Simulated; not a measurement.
[RuCp(C5H4F)]+ (C₁₀H₉FRu⁺). Total charge 1; doublet. Geometry r2SCAN-D4/def2-SVP.

```xyz
21

Ru   -0.111   -0.009    0.179
C    -0.030   -2.131   -0.477
C    -0.238   -1.277   -1.612
C    -1.492   -0.595   -1.450
C    -2.042   -0.999   -0.200
C    -1.136   -1.954    0.401
H     0.826   -2.787   -0.313
H     0.440   -1.169   -2.460
H    -1.935    0.112   -2.152
H    -2.988   -0.653    0.221
H    -1.269   -2.450    1.364
C     0.522    1.533    1.702
F    -0.043    1.654    2.875
C     1.604    0.641    1.417
C     1.890    0.813    0.022
C     0.942    1.746   -0.531
C     0.053    2.172    0.511
H     2.149    0.036    2.142
H     2.701    0.325   -0.520
H     0.911    2.091   -1.566
H    -0.754    2.902    0.447
```

In the def2 sets Ru takes a core potential; there is no spin–orbit coupling.

(1) Estimate the α-spin orbital energies around the gap (eV) with PBE-D4/def2-SVP, PBE-D4/def2-TZVP, r2SCAN-D4/def2-TZVP, B97M-V/def2-TZVP, PBE0-D4/def2-SVP.

Results:

(1) 
```json
{"orbital": "HOMO−5", "PBE-D4/def2-SVP": "-12.43", "PBE-D4/def2-TZVP": "-12.37", "r2SCAN-D4/def2-TZVP": "-12.61", "B97M-V/def2-TZVP": "-12.58", "PBE0-D4/def2-SVP": "-13.75"}
{"orbital": "HOMO−4", "PBE-D4/def2-SVP": "-11.64", "PBE-D4/def2-TZVP": "-11.57", "r2SCAN-D4/def2-TZVP": "-11.94", "B97M-V/def2-TZVP": "-11.96", "PBE0-D4/def2-SVP": "-13.27"}
{"orbital": "HOMO−3", "PBE-D4/def2-SVP": "-11.13", "PBE-D4/def2-TZVP": "-11.08", "r2SCAN-D4/def2-TZVP": "-11.27", "B97M-V/def2-TZVP": "-11.29", "PBE0-D4/def2-SVP": "-12.36"}
{"orbital": "HOMO−2", "PBE-D4/def2-SVP": "-10.40", "PBE-D4/def2-TZVP": "-10.37", "r2SCAN-D4/def2-TZVP": "-10.63", "B97M-V/def2-TZVP": "-10.68", "PBE0-D4/def2-SVP": "-11.89"}
{"orbital": "HOMO−1", "PBE-D4/def2-SVP": "-10.28", "PBE-D4/def2-TZVP": "-10.24", "r2SCAN-D4/def2-TZVP": "-10.57", "B97M-V/def2-TZVP": "-10.67", "PBE0-D4/def2-SVP": "-11.76"}
{"orbital": "HOMO", "PBE-D4/def2-SVP": "-10.14", "PBE-D4/def2-TZVP": "-10.10", "r2SCAN-D4/def2-TZVP": "-10.34", "B97M-V/def2-TZVP": "-10.36", "PBE0-D4/def2-SVP": "-11.39"}
{"orbital": "LUMO", "PBE-D4/def2-SVP": "-6.49", "PBE-D4/def2-TZVP": "-6.44", "r2SCAN-D4/def2-TZVP": "-6.34", "B97M-V/def2-TZVP": "-6.21", "PBE0-D4/def2-SVP": "-5.64"}
{"orbital": "LUMO+1", "PBE-D4/def2-SVP": "-6.28", "PBE-D4/def2-TZVP": "-6.25", "r2SCAN-D4/def2-TZVP": "-6.15", "B97M-V/def2-TZVP": "-5.99", "PBE0-D4/def2-SVP": "-5.36"}
{"orbital": "LUMO+2", "PBE-D4/def2-SVP": "-4.68", "PBE-D4/def2-TZVP": "-4.67", "r2SCAN-D4/def2-TZVP": "-4.40", "B97M-V/def2-TZVP": "-4.36", "PBE0-D4/def2-SVP": "-3.61"}
{"orbital": "LUMO+3", "PBE-D4/def2-SVP": "-4.56", "PBE-D4/def2-TZVP": "-4.56", "r2SCAN-D4/def2-TZVP": "-4.26", "B97M-V/def2-TZVP": "-4.21", "PBE0-D4/def2-SVP": "-3.48"}
{"orbital": "LUMO+4", "PBE-D4/def2-SVP": "-3.92", "PBE-D4/def2-TZVP": "-3.99", "r2SCAN-D4/def2-TZVP": "-3.66", "B97M-V/def2-TZVP": "-3.77", "PBE0-D4/def2-SVP": "-2.96"}
{"orbital": "LUMO+5", "PBE-D4/def2-SVP": "-3.81", "PBE-D4/def2-TZVP": "-3.88", "r2SCAN-D4/def2-TZVP": "-3.60", "B97M-V/def2-TZVP": "-3.63", "PBE0-D4/def2-SVP": "-2.75"}
{"orbital": "β HOMO", "PBE-D4/def2-SVP": "-9.97", "PBE-D4/def2-TZVP": "-9.94", "r2SCAN-D4/def2-TZVP": "-10.13", "B97M-V/def2-TZVP": "-10.15", "PBE0-D4/def2-SVP": "-11.44"}
{"orbital": "β LUMO", "PBE-D4/def2-SVP": "-9.38", "PBE-D4/def2-TZVP": "-9.34", "r2SCAN-D4/def2-TZVP": "-9.10", "B97M-V/def2-TZVP": "-9.07", "PBE0-D4/def2-SVP": "-8.26"}
```

Wall-clock times with 21 atoms in the input: PBE-D4/def2-SVP single point, 7 s; PBE-D4/def2-TZVP single point, 16 s; PBE0-D4/def2-SVP single point, 19 s; r2SCAN-D4/def2-TZVP single point, 29 s; B97M-V/def2-TZVP single point, 48 s. They ran on 4 threads of Intel Xeon Platinum 8488C. Launch command: `dft run in.yaml --threads 4 --pin off --events-out ev --progress --plain --max-ram 6963MiB`. This isn't a like-for-like benchmark. The hosts were shared, so the times are rough. The program was a development build.
